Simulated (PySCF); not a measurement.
What settings do to a single point of [Dy(HCOO)]2+

The sound run of [Dy(HCOO)]2+ (singlet in the valence; each metal's 4f electrons, 9 of them, lie in its core potential, out of spins and levels) uses PySCF 2.14.0, RKS r2SCAN, Dy lcecp-1-SVP with ECP55, O def2-SVP, C def2-SVP, H def2-SVP; non-relativistic Hamiltonian with scalar-relativistic core potentials where named; density fitting; no spin-orbit coupling, grid (50, 194), threshold 1e-8 Eh and 55 cycles, at the relaxed geometry:

```xyz
5

Dy    0.0000    0.0000   -0.2572
O     1.0899    0.0000    1.5710
O    -1.0899    0.0000    1.5710
C     0.0000    0.0000    2.2593
H     0.0000    0.0000    3.3675
```

There Dy1 has a Mulliken charge of 1.92 e and the dipole about the centre of mass is 2.51 D. Each run below changes one thing and starts from free metal ions and neutral atoms unless it says otherwise; with 55 cycles, smearing, a level shift and second-order steps follow where DIIS fails, and their cycles count. Energy shifts count from the sound run. On f atoms grids over 110 angular points are at least (60, 302).

```tsv
change	outcome	cycles	energy shift (eV)	largest force component (eV/Å)	charge on Dy1 (e)	dipole about the centre of mass (D)
grid (40, 110)	converged	10	-0.0265	0.11	1.92	2.51
cycle limit 3	not converged	3	–	–	–	–
```

Question: One further run converged with energy shift (eV) 0.85, largest force component (eV/Å) 6.73, charge on Dy1 (e) 1.83, dipole about the centre of mass (D) 2.11. Which change was it?
A. start from a density of up to 30 smeared cycles (not counted)
B. all coordinates × 0.94
C. O2 put 1.1 Å from Dy1, limit 68 cycles

Answer: B.

Question: And the other changes listed?

Answer: 
| change | outcome | cycles | energy shift (eV) | largest force component (eV/Å) | charge on Dy1 (e) | dipole about the centre of mass (D) |
| --- | --- | --- | --- | --- | --- | --- |
| O2 put 1.1 Å from Dy1, limit 68 cycles | converged | 14 | 41.83 | 150.39 | 0.97 | 5.99 |
| start from a density of up to 30 smeared cycles (not counted) | converged | 7 | 0.0000 | 0.01 | 1.92 | 2.51 |

Unsound on purpose, so not properties of the compound: O2 put 1.1 Å from Dy1, limit 68 cycles.

Forces carry noise of the integration grid, about 0.01 to 0.03 eV/Å.

No frequency check is given that shows the relaxed geometry to be a minimum. An lcecp potential fixes the number of 4f electrons, so in runs with it no electron can move into or out of that shell.

Timing: 7 timed runs behind this (inputs of 5 atoms; 1 unconverged or failed) lasted 0.9 to 22 s of wall time each (median 3.9 s), on 2 threads of Arm Neoverse V1. The hosts were shared with other jobs.
